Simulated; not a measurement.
The numbers below are computed, except where a source is named.
Neutral neptunium, 93 electrons, occupied as [Rn] 5f4 6d1 7s2. Level of theory: scalar-relativistic Kohn-Sham, PBE, spin-unpolarised, spherical densities, finite nucleus; Fermi nuclear charge, rms radius 5.7436 fm (a radial shooting solver on a logarithmic mesh with Libxc functionals).

Normalised radial functions P(r) = r R(r), r in bohr:

```
   r/bohr * 6s (the largest magnitude, 0.968, reaches the edge; | marks zero)
 0.002045                             |  *
 0.002862                             |  *
 0.004005                             |   *
 0.005604                             |   *
  0.00778                             |  *
  0.01089                             | *
  0.01523                             *
  0.02132                          *  |
  0.02983                        *    |
  0.04174                        *    |
  0.05795                            *|
  0.08109                             |    *
   0.1135                             |       *
   0.1588                             *
   0.2222                   *         |
   0.3084                       *     |
   0.4316                             |          *
    0.604                             |             *
   0.8452                     *       |
    1.183  *                          |
    1.642     *                       |
    2.297                  *          |
    3.215                           * |
    4.499                             *
    6.295                             *
    8.739                             *
    12.23                             *
    17.11                             *
```

6s: eigenvalue -49.849 eV, 5 radial nodes at r = 0.0151, 0.0622, 0.160, 0.352, 0.763 bohr, <r> = 1.44 bohr, 90 % of the charge inside 2.04 bohr.

Time and hardware: the run behind this needed 0.25 s of wall time on one thread (processor not recorded).
